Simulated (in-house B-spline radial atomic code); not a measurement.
Ionisation energies with and without relativity, with size and susceptibility from the Dirac run. Dirac energy differences include first-order Breit, QED and recoil terms. NIST's values go from ground level to ground level; the uncertainty of those that are theory runs from under 0.1 % in few-electron ions to several per cent in heavy many-electron ones. Computed with a radial B-spline atomic code at the basis-set limit: non-relativistic Hartree-Fock and Dirac-Hartree-Fock, averages of the configuration (point nuclei without relativity, finite nuclei with it).

```csv
ion,configuration,configuration after,ionisation non-relativistic (eV),ionisation Dirac Breit and QED (eV),tabulated value (eV),radius at density 0.001 (bohr),diamagnetic susceptibility (10⁻⁶ cm³/mol)
Li,[He] 2s1,1s2,5.342,5.342,5.391715,4.169,-14.754
Be,[He] 2s2,[He] 2s1,?,?,?,?,?
S,[Ne] 3s2 3p4,[Ne] 3s2 3p3,10.694,10.678,10.36001,4.075,-23.21
Sr,[Kr] 5s2,[Kr] 5s1,4.678,4.748,5.694867,5.328,-58.862
I,[Kr] 4d10 5s2 5p5,[Kr] 4d10 5s2 5p4,10.297,10.270,10.45124,4.528,-49.108
Nd,[Xe] 4f4 6s2,[Xe] 4f4 6s1,4.357,4.562,5.525,5.429,-74.551
Sm,[Xe] 4f6 6s2,[Xe] 4f6 6s1,4.451,4.682,5.643722,5.372,-71.359
Np,[Rn] 5f4 6d1 7s2,[Rn] 5f4 6d1 7s1,?,?,?,?,?
Es,[Rn] 5f11 7s2,[Rn] 5f11 7s1,4.382,5.260,6.3684,5.162,-74.216
```

(1) Fill in the row of Be.

(2) Fill in the row of Np.

Results:

(1) ionisation non-relativistic (eV): 8.044; ionisation Dirac Breit and QED (eV): 8.045; tabulated value (eV): 9.322699; radius at density 0.001 (bohr): 4.17; diamagnetic susceptibility (10⁻⁶ cm³/mol): -13.712.

(2) ionisation non-relativistic (eV): 4.411; ionisation Dirac Breit and QED (eV): 5.326; tabulated value (eV): 6.26554; radius at density 0.001 (bohr): 5.422; diamagnetic susceptibility (10⁻⁶ cm³/mol): -84.829.

Cost: 36 timed runs behind this took 0.02 to 3.4 s of wall time each (median 0.26 s), on one thread (processor not recorded).
